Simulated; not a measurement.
Reactions of C₂H₆GeOS (`C=[CH][GeH]([OH])[SH]`).

Isolated molecules relaxed with PBE0-D4/def2-TZVP; ΔE leaves out vibrations. CBS: MP2 limit from def2 TZ/QZ plus the TZ coupled-cluster correction, frozen cores. This one scheme is used for every species, atoms too. For atomizations the MP2-based limit and the directly extrapolated one differ by several kJ/mol either way, and by 10 to 25 for some Ge, Se and Sn compounds, so smaller differences from it don't rank the levels. Functionals use def2-TZVPP. Open shells (•) are unrestricted, without spin–orbit coupling. Spin–orbit coupling would lower the free atoms: a little for C, O, S; clearly for Ge. For Ga, Ge outer-core shells are correlated without core-valence functions, so the limit isn't a true one: a few kJ/mol of doubt a bond, and 10 to 20 or more in all where bonds break to atoms. Scalar relativity is left out up to krypton. Each species was taken in one conformer, which may not be the lowest.

```csv
reaction,CCSD(T)/CBS(def2) (kJ/mol)
`C=[CH][GeH]([OH])[SH]` + `C[SiH](N)O` → `C=C[Si](C)(N)O` + `[OH][GeH2][SH]`,-4
`C=[CH][GeH]([OH])[SH]` + `CC[SiH2]N` → `C=C[SiH](N)CC` + `[OH][GeH2][SH]`,?
`C=[CH][GeH]([OH])[SH]` → 2 C• + Ge• + 6 H• + O• + S•,3993
`C=[CH][GeH]([OH])[SH]` + `C[SiH](F)CF` → `[OH][GeH]([SH])[CH2]F` + `C=C[SiH](C)F`,2
`C=[CH][GeH]([OH])[SH]` + `BBO` → `C=[CH][GeH2][OH]` + `BB(O)S`,-8
`C=[CH][GeH]([OH])[SH]` + H–F → `[OH][GeH]([F])[SH]` + `C=C`,?
`C=[CH][GeH]([OH])[SH]` → `[OH][GeH]` + `C=CS`,199
`C=[CH][GeH]([OH])[SH]` + `N[CH2][GaH2]` → `[OH][GeH2][SH]` + `C=CN[CH2][GaH2]`,?
`C=[CH][GeH]([OH])[SH]` + `FCN[SiH3]` → `[OH][GeH]([SiH3])[SH]` + `C=CNCF`,64
`C=[CH][GeH]([OH])[SH]` + H₂ → `C=[CH][GeH2][OH]` + H₂S,46
```

Fill in the missing values. (An estimate is asked.)

The program gave: `C=[CH][GeH]([OH])[SH]` + `CC[SiH2]N` → `C=C[SiH](N)CC` + `[OH][GeH2][SH]`: -4.3 kJ/mol; `C=[CH][GeH]([OH])[SH]` + H–F → `[OH][GeH]([F])[SH]` + `C=C`: -66.9 kJ/mol; `C=[CH][GeH]([OH])[SH]` + `N[CH2][GaH2]` → `[OH][GeH2][SH]` + `C=CN[CH2][GaH2]`: -11.6 kJ/mol.

Largest T1 diagnostic: 0.016, for `[OH][GeH]`.

Wall-clock times of runs on species here (2 to 17 atoms): PBE0-D4/def2-TZVPP single point (24 runs), 0.05 to 16 s each on 2 to 4 threads, plus one NVIDIA H100 GPU for 3 of the runs; PBE0-D4/def2-TZVP vibrational analysis (16 runs), 0.15 s to 3.5 min each on 2 to 4 threads. They ran on various AMD EPYC, Arm Neoverse and Intel Xeon processors (where recorded). Some hosts and some GPUs were shared, so the times are rough. The program was a development build.
